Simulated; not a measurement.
The numbers below are computed, except where a source is named.
Species: Cl. Configuration: [Ne] 3s2 3p5. Code: a radial shooting solver on a logarithmic mesh with Libxc functionals. Model: Dirac Kohn-Sham, BLYP, spin-unpolarised, spherical densities, point nucleus; open shells fill j = l - 1/2 first.

Normalised radial functions P(r) = r R(r) (large component), r in bohr:

| r | 1s1/2 | 2p3/2 |
|---|---|---|
| 0.006943 | 0.8566 | 0.0071 |
| 0.008897 | 1.0598 | 0.0115 |
| 0.01131 | 1.2908 | 0.0182 |
| 0.01449 | 1.5641 | 0.0291 |
| 0.01843 | 1.8566 | 0.0455 |
| 0.02361 | 2.1751 | 0.0715 |
| 0.03002 | 2.4770 | 0.1095 |
| 0.03846 | 2.7479 | 0.1676 |
| 0.04929 | 2.9307 | 0.2518 |
| 0.06266 | 2.9743 | 0.3654 |
| 0.0803 | 2.8376 | 0.5218 |
| 0.1021 | 2.5127 | 0.7122 |
| 0.1308 | 2.0061 | 0.9409 |
| 0.1663 | 1.4293 | 1.1712 |
| 0.2131 | 0.8600 | 1.3782 |
| 0.2731 | 0.4227 | 1.4996 |
| 0.3471 | 0.1667 | 1.4869 |
| 0.4448 | 0.0464 | 1.3182 |
| 0.5655 | 0.0092 | 1.0307 |
| 0.7247 | 0.0010 | 0.6795 |
| 0.9212 | 0.0001 | 0.3752 |
| 1.181 | 0.0000 | 0.1600 |
| 1.513 | 0.0000 | 0.0504 |
| 1.923 | 0.0000 | 0.0115 |
| 2.464 | 0.0000 | 0.0016 |
| 3.133 | 0.0000 | 0.0001 |
| 4.015 | 0.0000 | 0.0000 |
| 5.104 | 0.0000 | 0.0000 |
| 6.54 | 0.0000 | 0.0000 |

1s1/2: eigenvalue -2752.6 eV, 0 radial nodes, <r> = 0.0910 bohr, 90 % of the charge inside 0.162 bohr. 2p3/2: eigenvalue -191.12 eV, 0 radial nodes, <r> = 0.408 bohr, 90 % of the charge inside 0.678 bohr.

Run time: the run behind this took 0.09 s of wall time on one thread of Arm Neoverse N1. The host was shared, so the time is rough.
